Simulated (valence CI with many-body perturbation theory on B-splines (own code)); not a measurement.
# Forbidden lines of Ra³⁹⁺

Method: relativistic CI+MBPT: three valence electrons over a frozen Dirac-Fock core [Kr] 4d10, radial functions for each j: 7 s, 7 p, 7 d, 7 f, 4 g, 2 h, with the one-electron correlation potential Σ1 (screened to all orders), the two-electron term Σ2, the three-electron term Σ3, Breit, model QED; selected single and double excitations, second order for the rest, scaled by the run's own slope (own B-spline code, finite nucleus).

The last digits are not significant, and no measured levels were compared; by estimate large intervals hold to a few tenths of a per cent, small ones and those within an open d or f shell to about a per cent. Excitations out of the core, of the other parity, are not computed and may begin above about 225 eV (a cautious bound); beyond it only levels of the ground parity were kept, without lifetimes.

Lines 51 to 100 of 120 in falling wavelength, among levels below 224.83 eV, chosen from the decays that carry over 1 % of a level's rate. Wavelengths and rates use the calculated energies. S is in atomic units (e²a₀⁴ for E2 and M2, e²a₀⁶ for E3), for M1 in squared Bohr magnetons. Weak lines are less certain than strong ones. Lines between different terms over intervals too small for the method are left out, as are lines whose strength nearly cancels. Where a level lies close to another of its J and parity, the split of strength between their lines is uncertain.

Levels are named by their leading jj configuration (3d3/2^4 stands for four electrons in 3d with j = 3/2), which in mixed levels can hold well under half, so a name can repeat and another be missing. Letters in brackets count levels of one name in rising energy.

```tsv
λ vac (nm)	Upper	Lower	Type	A (s⁻¹)	S (a.u.)
118.0	(4f7/2^3) J=9/2	(4f5/2 4f7/2^2) J=7/2 [a]	M1	7.38e+03	4.50e+00
117.2	(4f5/2^2 4f7/2) J=5/2 [b]	(4f5/2^3) J=5/2	M1	4.68e+03	1.67e+00
116.7	(4f5/2 4f7/2^2) J=7/2 [a]	(4f5/2^2 4f7/2) J=5/2 [a]	M1	1.27e+04	5.98e+00
115.0	(4f5/2 4f7/2^2) J=5/2 [a]	(4f5/2^2 4f7/2) J=7/2 [b]	M1	1.48e+03	5.01e-01
113.0	(4f5/2 4f7/2^2) J=13/2 [b]	(4f5/2^2 4f7/2) J=11/2 [b]	M1	2.58e+03	1.93e+00
111.2	(4f7/2^3) J=9/2	(4f5/2 4f7/2^2) J=9/2 [a]	M1	4.36e+03	2.23e+00
109.6	(4f5/2 4f7/2^2) J=15/2	(4f5/2^2 4f7/2) J=13/2	M1	6.87e+03	5.37e+00
109.4	(4f5/2^2 4f7/2) J=11/2 [b]	(4f5/2^2 4f7/2) J=11/2 [a]	M1	5.25e+02	3.05e-01
106.6	(4f5/2 4f7/2^2) J=9/2 [b]	(4f5/2^2 4f7/2) J=7/2 [b]	M1	1.07e+04	4.79e+00
106.5	(4f5/2 4f7/2^2) J=3/2 [b]	(4f5/2^2 4f7/2) J=5/2 [b]	M1	2.70e+03	4.83e-01
105.4	(4f5/2 4f7/2^2) J=3/2 [a]	(4f5/2^2 4f7/2) J=3/2 [a]	M1	1.51e+04	2.61e+00
105.1	(4f5/2 4f7/2^2) J=3/2 [b]	(4f5/2^2 4f7/2) J=3/2 [b]	M1	6.20e+03	1.07e+00
104.2	(4f5/2 4f7/2^2) J=11/2 [a]	(4f5/2^2 4f7/2) J=13/2	M1	1.32e+03	6.61e-01
103.9	(4f5/2 4f7/2^2) J=3/2 [b]	(4f5/2^2 4f7/2) J=1/2	M1	1.05e+04	1.74e+00
103.5	(4f5/2 4f7/2^2) J=3/2 [a]	(4f5/2^2 4f7/2) J=5/2 [a]	M1	2.39e+03	3.94e-01
103.1	(4f5/2 4f7/2^2) J=7/2 [b]	(4f5/2^2 4f7/2) J=7/2 [b]	M1	8.59e+02	2.79e-01
101.6	(4f5/2 4f7/2^2) J=9/2 [a]	(4f5/2^2 4f7/2) J=9/2 [a]	M1	1.25e+04	4.86e+00
99.16	(4f5/2^2 4f7/2) J=9/2 [b]	(4f5/2^2 4f7/2) J=11/2 [a]	M1	2.46e+02	8.91e-02
98.92	(4f5/2 4f7/2^2) J=7/2 [c]	(4f5/2 4f7/2^2) J=7/2 [a]	M1	5.63e+02	1.62e-01
96.57	(4f5/2 4f7/2^2) J=7/2 [a]	(4f5/2^2 4f7/2) J=9/2 [a]	M1	2.56e+02	6.83e-02
95.49	(4f5/2 4f7/2^2) J=13/2 [a]	(4f5/2^2 4f7/2) J=11/2 [a]	M1	2.16e+04	9.76e+00
94.39	(4f5/2^2 4f7/2) J=9/2 [a]	(4f5/2^3) J=9/2	M1	1.01e+04	3.16e+00
94.26	(4f5/2 4f7/2^2) J=5/2 [b]	(4f5/2^2 4f7/2) J=5/2 [b]	M1	1.19e+04	2.22e+00
93.17	(4f5/2 4f7/2^2) J=5/2 [b]	(4f5/2^2 4f7/2) J=3/2 [b]	M1	5.91e+03	1.06e+00
93.06	(4f5/2 4f7/2^2) J=11/2 [a]	(4f5/2^2 4f7/2) J=9/2 [a]	M1	7.28e+03	2.61e+00
92.79	(4f5/2 4f7/2^2) J=5/2 [a]	(4f5/2^2 4f7/2) J=7/2 [a]	M1	4.60e+03	8.18e-01
91.68	(4f5/2 4f7/2^2) J=5/2 [a]	(4f5/2^2 4f7/2) J=3/2 [a]	M1	4.08e+03	6.99e-01
90.53	(4f7/2^3) J=15/2	(4f5/2 4f7/2^2) J=13/2 [a]	M1	1.82e+04	8.00e+00
90.28	(4f5/2 4f7/2^2) J=5/2 [a]	(4f5/2^2 4f7/2) J=5/2 [a]	M1	1.64e+03	2.69e-01
89.18	(4f5/2 4f7/2^2) J=13/2 [b]	(4f5/2^2 4f7/2) J=15/2	M1	1.38e+03	5.07e-01
87.49	(4f5/2^2 4f7/2) J=1/2	(4f5/2^3) J=3/2	M1	7.54e+03	3.75e-01
87.22	(4f5/2 4f7/2^2) J=9/2 [b]	(4f5/2^2 4f7/2) J=7/2 [a]	M1	4.53e+02	1.11e-01
87.20	(4f5/2 4f7/2^2) J=7/2 [d]	(4f5/2 4f7/2^2) J=9/2 [a]	M1	5.11e+02	1.01e-01
86.68	(4f5/2^2 4f7/2) J=3/2 [b]	(4f5/2^3) J=3/2	M1	3.29e+02	3.18e-02
85.76	(4f5/2^2 4f7/2) J=5/2 [b]	(4f5/2^3) J=3/2	M1	4.52e+03	6.34e-01
85.15	(4f7/2^3) J=9/2	(4f5/2^2 4f7/2) J=9/2 [b]	M1	3.24e+03	7.41e-01
84.86	(4f5/2 4f7/2^2) J=7/2 [b]	(4f5/2^2 4f7/2) J=7/2 [a]	M1	1.81e+02	3.28e-02
84.42	(4f5/2 4f7/2^2) J=17/2	(4f5/2^2 4f7/2) J=15/2	M1	5.88e+03	2.36e+00
81.09	(4f5/2 4f7/2^2) J=1/2	(4f5/2^2 4f7/2) J=3/2 [a]	M1	1.28e+03	5.07e-02
78.89	(4f5/2^2 4f7/2) J=7/2 [a]	(4f5/2^3) J=9/2	M1	2.16e+03	3.15e-01
78.83	(4f7/2^3) J=9/2	(4f5/2^2 4f7/2) J=11/2 [b]	M1	2.93e+03	5.32e-01
78.42	(4f5/2 4f7/2^2) J=5/2 [b]	(4f5/2^2 4f7/2) J=7/2 [b]	M1	6.44e+03	6.91e-01
77.89	(4f5/2 4f7/2^2) J=9/2 [a]	(4f5/2^2 4f7/2) J=11/2 [a]	M1	2.77e+03	4.86e-01
77.41	(4f5/2 4f7/2^2) J=11/2 [b]	(4f5/2^2 4f7/2) J=13/2	M1	9.95e+02	2.05e-01
74.74	(4f5/2 4f7/2^2) J=7/2 [c]	(4f5/2^2 4f7/2) J=9/2 [b]	M1	1.49e+02	1.85e-02
72.75	(4f5/2 4f7/2^2) J=11/2 [a]	(4f5/2^2 4f7/2) J=11/2 [a]	M1	2.73e+03	4.67e-01
72.23	(4f5/2 4f7/2^2) J=13/2 [b]	(4f5/2^2 4f7/2) J=13/2	M1	2.63e+03	5.14e-01
71.85	(4f5/2 4f7/2^2) J=3/2 [b]	(4f5/2^2 4f7/2) J=5/2 [a]	M1	4.38e+03	2.41e-01
71.11	(4f5/2 4f7/2^2) J=11/2 [b]	(4f5/2^2 4f7/2) J=9/2 [a]	M1	7.72e+02	1.23e-01
70.63	(4f5/2 4f7/2^2) J=7/2 [c]	(4f5/2^2 4f7/2) J=5/2 [b]	M1	6.24e+03	6.52e-01
```

Run time: the run behind this needed 64 s of wall time on one thread of Intel Xeon at 2.3 GHz. The host was shared with other jobs, which can slow a run.
